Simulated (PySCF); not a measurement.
Isomers of C4H11N3Si2, one GFN2-xTB conformer each. Single-point energies are computed at PBE0/pcSseg-1 (PySCF, gas phase, no added dispersion term), electronic only.

Question: Rank them by PBE0/pcSseg-1 energy, lowest first (kcal/mol).
A. `[CH3:1][N:2]([SiH3:3])[SiH2:4]/[N:5]=[CH:6]/[CH2:7][C:8]#[N:9]` with C1–N2–Si4–N5 46°, N2–Si4–N5–C6 129°, N5–C6–C7–C8 -121°
B. `[CH3:1][SiH:2]([CH3:3])[n:4]1[n:5][n:6][cH:7][c:8]1[SiH3:9]` with C1–Si2–N4–N5 41°

Answer: B (0.0), A (4.6).

As drawn, the lower has an aromatic ring, an N–N linkage and an Si–C bond, which the higher lacks; the higher has a C≡N group and a C=N bond, which the lower lacks. GFN2-xTB itself gives, in the same order: 6.9, 0.0. GFN2-xTB puts CN([SiH3])[SiH2]/N=C/CC#N lowest instead.

Q: Which frontier levels, dipoles and rotational constants go with these structures?

A: 
```tsv
SMILES	HOMO (eV, PBE0/pcSseg-1)	LUMO (eV)	dipole (D)	A, B, C (MHz)
C[SiH](C)n1nncc1[SiH3]	-7.53	-0.60	3.72	1542, 918.6, 696.7
CN([SiH3])[SiH2]/N=C/CC#N	-7.08	-1.25	3.42	3930, 390.4, 376.2
```

Q: As an exercise, what shares would exp(−E/RT) give at 2000 K from these electronic energies alone (no entropy, no degeneracies)?

A: RT = 3.974 kcal/mol: C[SiH](C)n1nncc1[SiH3] 76.1 %, CN([SiH3])[SiH2]/N=C/CC#N 23.9 %.

Time and hardware: of two timed runs behind this (PBE0/pcSseg-1 NMR shielding; inputs of 20 atoms), the shorter took 1.7 min of wall time and the longer 1.9 min, on one thread of Arm Neoverse N1 (where recorded). Some hosts were shared with other jobs, which can slow a run.
